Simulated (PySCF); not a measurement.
## Ionising AtF

PBE; At def2-SVP with ECP60, F def2-SVP; scalar-relativistic core potentials (PySCF 2.14). Neutral (UKS): singlet (closed shell), Re = 2.065 Å, ωe = 554 cm⁻¹, De = 3.07 eV, HOMO -6.35 eV, LUMO -4.57 eV.

AtF⁺ (UKS): doublet (π ↑), Re = 2.006 Å, ωe = 620 cm⁻¹. The energies at the minima are -362.13308 hartree for AtF and -361.76422 for AtF⁺.

**Question.** Work out the adiabatic ionisation energy, without and with harmonic zero-point energies (1 hartree = 27.2114 eV, 1 eV = 8065.5 cm⁻¹), and the change of the bond length.

**Answer.** At PBE: 0.36886 hartree = 10.037 eV between the minima; the zero-point term (620.0 − 554.0)/2 cm⁻¹ = +0.004 eV makes it 10.041 eV. Re changes by -5.9 pm against the neutral. Minus the HOMO energy is 6.35 eV, -3.69 eV from the value between the minima; self-interaction puts the Kohn–Sham level too high, less so with exact exchange. The electron leaves a π orbital, and the shorter bond of the ion fits an antibonding orbital, or a change in how ionic the bond is.

These are scalar-relativistic numbers at best; spin–orbit coupling would shift them, the dissociation energy most. Counting both spins, an empty level lies below a filled one in some of these solutions, because spin and occupation are held. States were picked by a PBE0 search and need not be the measured ground states.
